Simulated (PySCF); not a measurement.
ClH₆NSi₂, SMILES N[SiH2][SiH2]Cl. Heavy atoms are numbered as in [SiH2:1]([Cl:2])[SiH2:3][NH2:4]. Hydrogens are named by the atom that carries them.

The structure is a stationary point at B3LYP-D3(BJ)/def2-SVP. The structure was generated by enumeration, and PubChem lists no compound with its InChIKey, so it may never have been made. Other conformers were not sampled.

Method: PBE/def2-TZVP in PySCF.

ESP charges are fitted to the potential on shells at 1.4 to 2.0 van der Waals radii. Atomic charges (e), one atom of each kind:

| atom | meta-Löwdin | ESP fit | Löwdin | Mulliken |
|---|---|---|---|---|
| Si1 (SiH2) | 0.35 | -0.09 | -0.14 | 0.20 |
| Cl2 | -0.31 | -0.12 | 0.16 | -0.25 |
| Si3 (SiH2) | 0.48 | 0.48 | 0.04 | (withheld) |
| N4 (NH2) | -0.70 | -0.91 | -0.27 | (withheld) |
| H on Si1 | -0.07 | 0.02 | -0.03 | -0.02 |
| H on Si3 | -0.08 | -0.07 | -0.03 | -0.02 |
| H on N4 | 0.24 | 0.37 | 0.16 | (withheld) |

**Question.** What belongs in the gaps? (Estimate from the structure and the level; the computed values follow.)

**Answer.** 
- Si3 (SiH2), Mulliken: 0.22
- N4 (NH2), Mulliken: -0.57
- H on N4, Mulliken: 0.23

Computed Mayer and Wiberg (Löwdin basis) orders of the bonds:
| bond | Mayer | Wiberg |
|---|---|---|
| Si1–Cl2 | 1.10 | 1.76 |
| Si1–Si3 | 0.91 | 1.12 |
| Si3–N4 | 1.16 | 1.55 |
